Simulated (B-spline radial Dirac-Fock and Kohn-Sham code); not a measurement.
# Auger decay of the 3d3/2 hole in Lr³⁺

System: Lr³⁺, configuration [Rn] 5f14, inside a Watson sphere of charge -3 and radius 1.8 Å (a model of the Madelung potential; inside it an electron's potential energy is raised by 24.0 eV).

The run's input, task.json:

```json
{"items": [{
  "Z": 103,
  "q": 3,
  "cfg": [[1, 0, 2], [2, 0, 2], [2, 1, 6], [3, 0, 2], [3, 1, 6], [3, 2, 10], [4, 0, 2], [4, 1, 6], [4, 2, 10], [4, 3, 14], [5, 0, 2], [5, 1, 6], [5, 2, 10], [5, 3, 14], [6, 0, 2], [6, 1, 6]],
  "A": 266,
  "rrms": 5.9465,
  "watson": [-3, 1.8],
  "do": ["binding", "quiet", "decay"],
  "holes": ["K", "L1", "L2", "L3", "M1", "M2", "M3", "M4", "M5", "N1", "N2", "N3", "N4", "N5", "N6", "N7"]
}]}
```

Command: `python xray_run.py task.json out`

The computed values come from a B-spline atomic structure program: independent-particle rates on relativistic LDA orbitals of the hole state (multipoles up to L = 3, Coulomb Auger matrix elements, transition energies from Dirac-Fock). Kinetic energies are configuration averages from the vacuum level; the two-hole energies are estimated from single-hole states.

```csv
transition,kinetic energy (eV),width (meV),share (%)
M4-M5O4,86.18,215,4.4
M4-M5O6,258.2,258,5.3
M4-N3N4,2408.5,203,4.1
M4-N4N4,2738.9,193,3.9
M4-N4N5,2816.6,371,7.6
M4-N4N6,3256.0,243,5.0
M4-N4N7,3273.6,282,5.7
M4-N5N6,3330.8,300,6.1
M4-N6N6,3766.8,297,6.1
M4-N6N7,3786.9,843,17.2
```

The listed channels hold 65 % of the non-radiative rate. Summed by principal shells, of 4.90 eV in all: MNN 67.5 %, MNO 19.4 %, MMO 10.8 %, MOO 1.4 %, MNP 0.6 %, MMP 0.2 %.
